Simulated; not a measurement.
Harmonic frequencies (cm⁻¹) at PBE0-D4/def2-TZVP from the program: 96, 120, 124, 137, 218, 220, 394, 408, 544, 548, 641, 1027, 1201, 1405, 1410, 3027, 3119, 3123.

Which molecule is it?
A. `[NH2][Ta](=[O])([OH])[F]`
B. `[NH]=[Ta]([OH])([OH])[Cl]`
C. `[OH][Ta]([F])([F])([F])[Cl]`
D. `[CH3][Ta](=[O])([Cl])[Cl]`

D.

Wall times of runs on species here: PBE0-D4/def2-TZVP vibrational analysis (4 runs), 99 s to 2.3 min each. They ran on 2 to 4 threads of various AMD EPYC and Arm Neoverse processors (where recorded), plus one NVIDIA H100 GPU for one of the runs. Some shared hosts and GPUs; development build.
